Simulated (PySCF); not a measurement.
Geometry (Å), X unknown:
| atom | x | y | z |
| --- | --- | --- | --- |
| X1 | 0.02 | 0.02 | 0.00 |
| C2 | 0.00 | -0.01 | 2.21 |
| H3 | -0.44 | 0.90 | 2.61 |
| H4 | 1.01 | -0.11 | 2.62 |
| H5 | -0.59 | -0.86 | 2.58 |
| C6 | 0.01 | 0.02 | -2.21 |
| H7 | -1.02 | 0.02 | -2.59 |
| H8 | 0.51 | -0.87 | -2.61 |
| H9 | 0.51 | 0.90 | -2.61 |

Total charge 0, multiplicity 1, GFN2-xTB geometry.

GIAO shieldings of the other atoms, PBE0, x2c-TZVPall-2c with free s on X and pcSseg-1 elsewhere, two-component X2C with screened spin–orbit coupling, gas phase (PySCF).

```tsv
atoms	spin-free (ppm)	with spin–orbit (ppm)
C2/C6	191.3	183.6
H3/H4/H5/H7/H8/H9	31.65	31.62
```

The difference holds spin–orbit coupling.

What is X, and roughly what is its own shielding with spin–orbit coupling?

Answers

X is cadmium (Cd); σ = 4001 ppm at X1. The compound is `[CH3][Cd][CH3]`, C2H6Cd.

Of two timed runs behind this (inputs of 9 atoms), the shorter took 18 s of wall time and the longer 57 s, on one thread of Arm Neoverse V2. The hosts were shared with other jobs.
